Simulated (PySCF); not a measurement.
# 2-mercaptopyridine: bond dissociation enthalpies at several levels

Structure: `S=c1cccc[nH]1` (C5H5NS). Numbering: `[S:1]=[c:2]1[cH:3][cH:4][cH:5][cH:6][nH:7]1` These are map numbers, not IUPAC locants.

All levels share the PBE0-D3(BJ)/def2-SVP structures and the GFN2-xTB thermal terms; only the single-point energies (PySCF) change. Values are bond dissociation enthalpies (298 K, kJ/mol).

```tsv
level	N7–H	C4–H	C6–H	C3–H	C5–H
BHandHLYP/def2-TZVP	337	459	470	473	478
PBE0-D3(BJ)/aug-pcseg-1	348	454	464	468	473
PBE0-D3(BJ)/def2-TZVP	349	453	463	467	474
PBE0-D3(BJ)/pcseg-1	349	457	466	471	476
PBE0-D3(BJ)/6-311++G(2d,2p)	350	455	465	469	475
PBE0-D3(BJ)/def2-SVP	352	455	464	469	475
PBE0-D3(BJ)/6-31G	365	464	473	476	480
```

The widest spread is that of N7–H: 28 kJ/mol, from 337 to 365.

Caveats: the order of C4–H and C6–H, of C6–H and C3–H, of C3–H and C5–H is undecided: the gaps lie inside the method's error (some 10 kJ/mol, one structure a species); radicals beside a multiple bond are drawn in one resonance form, and their spin spreads.

Timing: 7 timed runs behind this (inputs of 12 atoms) took 27 s to 6.8 min of wall time each (median 2.1 min), on one thread of Arm Neoverse V1. The hosts were shared with other jobs.
